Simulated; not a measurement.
`C=CSBO` + `OCF` → `OBOCF` + `C=CS`  (ligand exchange at a B–S bond)

Program: an electronic-structure code. Geometries: PBE0-D4/def2-TZVP. ΔE: electronic, gas phase. CCSD(T)/CBS is the MP2 limit (def2-TZVPP, def2-QZVPP) plus CCSD(T) − MP2 in def2-TZVPP, frozen cores. This one scheme is used for every species. One conformer a species, not always the lowest.

| species | MP2/def2-TZVPP energy (Eh) |
| --- | --- |
| `C=CSBO` | -576.69395 |
| `OCF` | -214.66852 |
| `OBOCF` | -315.27128 |
| `C=CS` | -476.11374 |

(1) Work out ΔE.

Largest T1 diagnostic among the species: 0.014.

Answers

(1) ΔE = (-315.27128) + (-476.11374) − (-576.69395) − (-214.66852) = -0.02255 Eh = -14.2 kcal/mol. CCSD(T)/CBS gives -14.4 kcal/mol.

The D4 term adds +1.2 kcal/mol with B3LYP and +0.6 kcal/mol with PBE0; it sums over pairs of atoms, weighted by their polarisabilities, and B3LYP, whose exchange is more repulsive, gets the larger term. In def2-TZVPP, CCSD(T) changes the Hartree–Fock value by +4.3 kcal/mol (the triples alone add +0.9 kcal/mol) and MP2 changes it by +5.1 kcal/mol. From PBE to PBE0 (25 % exact exchange), in def2-TZVPP and without D4, ΔE moves by −0.9 kcal/mol.

B3LYP here is the variant with VWN-RPA as its local correlation; programs differ in this.

Wall-clock times of runs on species here (6 to 10 atoms): PBE0-D4/def2-TZVPP single point (4 runs), 0.75 to 2.7 s each on 2 to 4 threads; CCSD(T)/def2-QZVPP single point, 5.6 min on 4 threads. They ran on various Arm Neoverse and Intel Xeon processors (where recorded). Some hosts were shared, and the program was a development build.
